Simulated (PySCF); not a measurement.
Isomers of C7H4FN, one GFN2-xTB conformer each. Single-point energies are computed at PBE0/pcSseg-1 (PySCF, gas phase, no added dispersion term), electronic only.

| SMILES | GFN2-xTB relative energy (kcal/mol) |
| --- | --- |
| N#CC1=C[C@@H]2C=C(F)[C@H]12 | 61.6 |
| N#Cc1ccccc1F | 1.9 |
| N#Cc1ccc(F)cc1 | 0.0 |
| N#C/C=C1/C=CC=C1F | 34.6 |
| C=C/C(F)=C\C#CC#N | 64.7 |
| N#Cc1cccc(F)c1 | 0.4 |

Conformers: `[CH2:1]=[CH:2]/[C:3]([F:4])=[CH:5]\[C:6]#[C:7][C:8]#[N:9]` with C1–C2–C3–F4 0°.

Question: What does PBE0/pcSseg-1 give for the same structures?

Answer: 
```json
{"SMILES": "N#Cc1ccc(F)cc1", "PBE0/pcSseg-1 E (Eh)": "-423.20383", "PBE0/pcSseg-1 (kcal/mol)": "0.0", "GFN2-xTB (kcal/mol)": "0.0", "point group": "C2v"}
{"SMILES": "N#Cc1cccc(F)c1", "PBE0/pcSseg-1 E (Eh)": "-423.20257", "PBE0/pcSseg-1 (kcal/mol)": "0.8", "GFN2-xTB (kcal/mol)": "0.4", "point group": "Cs"}
{"SMILES": "N#Cc1ccccc1F", "PBE0/pcSseg-1 E (Eh)": "-423.20116", "PBE0/pcSseg-1 (kcal/mol)": "1.7", "GFN2-xTB (kcal/mol)": "1.9", "point group": "Cs"}
{"SMILES": "N#C/C=C1/C=CC=C1F", "PBE0/pcSseg-1 E (Eh)": "-423.13835", "PBE0/pcSseg-1 (kcal/mol)": "41.1", "GFN2-xTB (kcal/mol)": "34.6", "point group": "Cs"}
{"SMILES": "C=C/C(F)=C\\C#CC#N", "PBE0/pcSseg-1 E (Eh)": "-423.09534", "PBE0/pcSseg-1 (kcal/mol)": "68.1", "GFN2-xTB (kcal/mol)": "64.7", "point group": "Cs"}
{"SMILES": "N#CC1=C[C@@H]2C=C(F)[C@H]12", "PBE0/pcSseg-1 E (Eh)": "-423.08292", "PBE0/pcSseg-1 (kcal/mol)": "75.9", "GFN2-xTB (kcal/mol)": "61.6", "point group": "C1"}
```

Both levels put the same isomer lowest; measured from each level's own lowest isomer, the values differ by up to 14.3 kcal/mol (N#CC1=C[C@@H]2C=C(F)[C@H]12: 61.6 against 75.9). As drawn, the lowest has an aromatic ring, which the highest lacks; the highest has a four-membered ring and a C=C bond outside aromatic rings, which the lowest lacks. Neighbours under 2.5 kcal/mol apart (N#Cc1ccc(F)cc1 and N#Cc1cccc(F)c1; N#Cc1cccc(F)c1 and N#Cc1ccccc1F) can change places with a better method, another conformer or zero-point energy.

Question: Which frontier levels, dipoles and rotational constants go with these structures?

Answer: 
| SMILES | HOMO (eV, PBE0/pcSseg-1) | LUMO (eV) | dipole (D) | A, B, C (MHz) |
| --- | --- | --- | --- | --- |
| N#Cc1ccc(F)cc1 | -7.83 | -1.63 | 3.11 | 5680, 984.6, 839.1 |
| N#Cc1cccc(F)c1 | -7.97 | -1.88 | 3.93 | 3421, 1200, 888.4 |
| N#Cc1ccccc1F | -7.95 | -1.82 | 5.32 | 2923, 1537, 1007 |
| N#C/C=C1/C=CC=C1F | -6.92 | -3.30 | 4.65 | 3628, 1303, 958.4 |
| C=C/C(F)=C\C#CC#N | -7.33 | -2.70 | 4.59 | 4314, 663.7, 575.2 |
| N#CC1=C[C@@H]2C=C(F)[C@H]12 | -7.63 | -1.88 | 4.74 | 2898, 1390, 1025 |

Run times: 6 timed runs behind this (PBE0/pcSseg-1 NMR shielding; inputs of 13 atoms) took 21 to 69 s of wall time each (median 33 s), on one thread of various Arm Neoverse and Intel Xeon processors (where recorded). Some hosts were shared with other jobs.
